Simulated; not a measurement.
Bh+, 106 electrons, occupied as [Rn] 5f14 6d4 7p2 (not the ground configuration). All-electron calculation, Dirac Kohn-Sham, BLYP, spin-unpolarised, spherical densities, finite nucleus; open shells are shared between the two j in proportion to 2j + 1; Fermi nuclear charge, rms radius 5.97 fm (estimated from 0.836 A^(1/3) + 0.57 fm). Program: a radial shooting solver on a logarithmic mesh with Libxc functionals.

Spin-orbit splittings of the eigenvalues, e(l+1/2) - e(l-1/2), with zeta = 2 splitting/(2l+1) and mean radii in bohr:

2p: occ. 6; splitting (eV) 8392; zeta (eV) 5595; <r> j=l-1/2 0.03454; <r> j=l+1/2 0.04705
3p: occ. 6; splitting (eV) 2008; zeta (eV) 1338; <r> j=l-1/2 0.1074; <r> j=l+1/2 0.1297
3d: occ. 10; splitting (eV) 362.4; zeta (eV) 145.0; <r> j=l-1/2 0.1108; <r> j=l+1/2 0.1171
4p: occ. 6; splitting (eV) 561.1; zeta (eV) 374.1; <r> j=l-1/2 0.2446; <r> j=l+1/2 0.2860
4d: occ. 10; splitting (eV) 94.88; zeta (eV) 37.95; <r> j=l-1/2 0.2780; <r> j=l+1/2 0.2894
4f: occ. 14; splitting (eV) 27.35; zeta (eV) 7.814; <r> j=l-1/2 0.2696; <r> j=l+1/2 0.2749
5p: occ. 6; splitting (eV) 154.4; zeta (eV) 102.9; <r> j=l-1/2 0.5078; <r> j=l+1/2 0.5919
5d: occ. 10; splitting (eV) 22.36; zeta (eV) 8.944; <r> j=l-1/2 0.6345; <r> j=l+1/2 0.6613
5f: occ. 14; splitting (eV) 4.092; zeta (eV) 1.169; <r> j=l-1/2 0.8207; <r> j=l+1/2 0.8427
6p: occ. 6; splitting (eV) 27.89; zeta (eV) 18.59; <r> j=l-1/2 1.144; <r> j=l+1/2 1.392
6d: occ. 4; splitting (eV) 1.981; zeta (eV) 0.7922; <r> j=l-1/2 1.918; <r> j=l+1/2 2.046
7p: occ. 2; splitting (eV) 2.903; zeta (eV) 1.935; <r> j=l-1/2 3.160; <r> j=l+1/2 3.878

Time and hardware: the run behind this took 0.2 s of wall time on one thread (processor not recorded).
